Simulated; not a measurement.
Question: Rn+, 85 electrons, occupied as [Hg] 6p5. All-electron calculation, scalar-relativistic Kohn-Sham, SCAN, spin-polarised, spherical densities, finite nucleus; open shells are filled with parallel spins first (spin-orbit coupling, left out, can overturn this in heavy ions); meta-GGA in the generalised Kohn-Sham scheme; Fermi nuclear charge, rms radius 5.6915 fm. Program: a radial shooting solver on a logarithmic mesh with Libxc functionals. Some entries of the table are withheld. Estimate them.

orbital,occ.,eigenvalue (Ry),<1/r> (bohr^-1),r(max) (bohr)
1s up,1,-7252.422,109.2,0.009125
1s down,1,-7252.421,109.2,0.009125
2s up,1,-1323.659,25.73,0.05338
2s down,1,-1323.658,25.73,0.05338
2p up,3,-1122.559,22.18,0.04490
2p down,3,-1122.558,22.18,0.04490
3s up,1,-326.2273,9.529,0.1506
3s down,1,-326.2260,9.529,0.1506
3p up,3,-269.0815,8.511,0.1517
3p down,3,-269.0800,8.511,0.1517
3d up,5,-214.1091,7.945,0.1240
3d down,5,-214.1074,7.945,0.1240
4s up,1,-78.84908,4.122,0.3375
4s down,1,-78.84739,4.121,0.3375
4p up,3,-60.05909,3.683,0.3574
4p down,3,-60.05764,3.683,0.3574
4d up,5,-39.30613,3.319,0.3621
4d down,5,-39.30399,3.319,0.3621
4f up,7,-16.77636,2.950,0.3212
4f down,7,-16.77326,2.950,0.3212
5s up,1,-15.74901,1.783,0.7203
5s down,1,-15.74764,1.782,0.7203
5p down,3,-10.27772,1.541,0.8014
5p up,3,-10.27687,1.541,0.8011
5d up,5,-4.15731,1.222,0.9311
5d down,5,-4.15137,1.224,0.9313
6s up,1,-2.33806,0.6969,1.643
6s down,1,-2.26616,0.7023,1.632
6p up,3,-1.22935,(1),2.012
6p down,2,-1.15945,(2),2.049

Answer: 
(1) 6p up <1/r> (bohr^-1): 0.5454
(2) 6p down <1/r> (bohr^-1): 0.5416

Cost: the run behind this took 0.44 s of wall time on one thread (processor not recorded).
